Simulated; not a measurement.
Computed with an electronic-structure code on PBE0-D4/def2-TZVP structures; ΔE is electronic, products minus reactants. CCSD(T)/CBS adds triple-zeta CCSD(T) − MP2 to the extrapolated MP2 energy (def2 sets, frozen cores). DFT in def2-TZVPP. B3LYP here is the variant with VWN-RPA as its local correlation; programs differ in this. HSE06 is defined as in plane-wave codes. def2 core potentials past Kr. For Nb outer-core shells are correlated without core-valence functions, which leaves a few kJ/mol of doubt a bond. One conformer a species, not always the lowest.

Reaction (redistribution): `[NH2][Nb]([F])([F])=[S]` + `C[B-]1(O)OC(C(F)(F)F)=CC(C(F)(F)F)=[O+]1` → `[NH2][Nb]([OH])([F])=[S]` + `C[B-]1(F)OC(C(F)(F)F)=CC(C(F)(F)F)=[O+]1`

```tsv
level	ΔE (kJ/mol)	difference from CCSD(T)/CBS
r2SCAN-D4	-14.6	2.9
B97M-V	-14.2	3.3
B3LYP-D4	-15.8	1.7
HSE06-D4	-15.7	1.8
CAM-B3LYP-D4	-17.4	0.1
ωB97X-V	-15.0	2.5
ωB97M-V	-15.1	2.4
PBE-QIDH	-18.0	-0.5
PBE	-12.4	5.1
revPBE	-11.7	5.8
BLYP	-14.0	3.5
B3LYP	-17.4	0.1
LC-ωPBE	-14.8	2.7
RPA@PBE/def2-TZVPP	-16.1	1.4
CCSD/def2-TZVPP	-19.8	-2.3
MP2/def2-QZVPP	-15.7	1.8
CCSD(T)/CBS	-17.5	0
```

Largest T1 diagnostic among the species: 0.023, so the coupled-cluster value is less sure than usual.

In def2-TZVPP, CCSD(T) changes the Hartree–Fock value by +9.1 kJ/mol (the triples alone add +2.1 kJ/mol) and MP2 changes it by +10.6 kJ/mol. From r2SCAN to r2SCAN0 (25 % exact exchange), in def2-TZVPP and without D4, ΔE moves by −3.4 kJ/mol. Leaving LDA and LC-ωPBE aside and taking each functional with its dispersion term where it has one, the values, not all of them listed here, spread over 12.0 kJ/mol, from BHLYP-D4 to revPBE-D4. LDA lies −3.8 kJ/mol from PBE without D4.

CCSD(T)/CBS has its own doubt, a few kJ/mol and more with outer-core shells, so smaller differences from it don't rank the levels.

Wall-clock times of runs on species here (7 to 21 atoms): revPBE-D4/def2-TZVPP single point (4 runs), 1.3 to 3.7 s each on 4 to 11 threads, plus one NVIDIA H100 GPU for 2 of the runs; CCSD(T)/def2-TZVPP single point (4 runs), 64 s to 3.2 min each on 4 to 11 threads, plus one NVIDIA H100 GPU for 2 of the runs. They ran on various AMD EPYC, Arm Neoverse and Intel Xeon processors. The hosts were shared with other jobs. The program was a development build.
